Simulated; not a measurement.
A nudged elastic band was laid between two geometries of CH6GaP (9 atoms, charge 0, multiplicity 1).

Computed with an electronic-structure code, RKS B3LYP-D4/def2-SVP.

```yaml
movable_images: 5
climbing_image: yes
spring: 5.0 eV/Å²
optimiser: quadratic models (default)
start_path: through a guess of the saddle point
force_threshold: 0.05 eV/Å
iteration_limit: 60
end_points: relaxed
```

First end point:

```xyz
9
Properties=species:S:1:pos:R:3
C -0.796 1.231 -0.610
Ga 0.583 -0.182 -0.447
P 1.021 -1.186 1.619
H -0.298 2.204 -0.760
H -1.429 1.051 -1.494
H -1.437 1.299 0.281
H 1.519 -0.551 -1.663
H 1.189 -2.505 1.098
H -0.351 -1.360 1.978
```

Last end point:

```xyz
9
Properties=species:S:1:pos:R:3
C -1.146 1.401 -0.812
Ga -0.170 -0.116 -1.819
P 1.053 -1.228 0.803
H -0.435 2.068 -0.289
H -1.731 2.020 -1.517
H -1.845 1.005 -0.052
H 2.431 -1.514 0.580
H 0.659 -2.596 0.891
H 1.184 -1.040 2.215
```

Q: Which bonds break or form, and what moves?

A: Bonds broken: Ga2–P3, Ga2–H7. Bonds formed: P3–H7. CH6GaP becomes CH3Ga + H3P.

Q: Give the energies along the band, and the barrier.

A: The forces met the threshold. The highest image is number 2 of 0 to 6, 53.1 kcal/mol above the first end and 34.9 kcal/mol above the last; the last end lies 18.2 kcal/mol above the first. Beside the main top the profile has a ripple of under 15 meV (maxima at images 2, 5), which may be a very shallow well or noise. Neighbouring images differ by up to 2.3 eV, so the band resolves the path poorly. A vibrational analysis at the climbing image gives one clearly imaginary mode, 881i cm⁻¹: a first-order saddle point. The orbitals stay closed-shell, which can raise the energy where a bond breaks towards radicals; this wasn't checked here.

```
image  path coordinate (Å)  energy (kcal/mol)  Ga2–P3 (Å)  Ga2–H7 (Å)  P3–H7 (Å)
    0                 0.00                0.0        2.34        1.58       3.38
    1                 1.75                1.1        2.35        1.57       3.34
    2                 3.50               53.1        2.87        1.56       2.21
    3                 4.72               20.6        3.69        2.60       1.44
    4                 5.94               20.7        3.90        3.24       1.43
    5                 7.16               20.8        2.98        3.78       1.41
    6                 8.38               18.2        3.10        3.81       1.43
```

Q: What is the geometry of the highest image?

A: 
```xyz
9
Properties=species:S:1:pos:R:3
C -0.867 0.987 -0.586
Ga 0.700 -0.048 -1.223
P 1.233 -1.267 1.318
H -0.517 1.748 0.128
H -1.380 1.475 -1.426
H -1.555 0.308 -0.062
H 1.886 -0.966 -0.775
H 0.114 -2.020 0.818
H 0.386 -0.218 1.808
```

The band took 18 iterations and of the order of 5 core-minutes.

Time of the run: 2.4 min on 2 threads of Intel(R) Xeon(R) Platinum 8488C (Sapphire Rapids), on a shared host, peak memory 0.22 GiB.
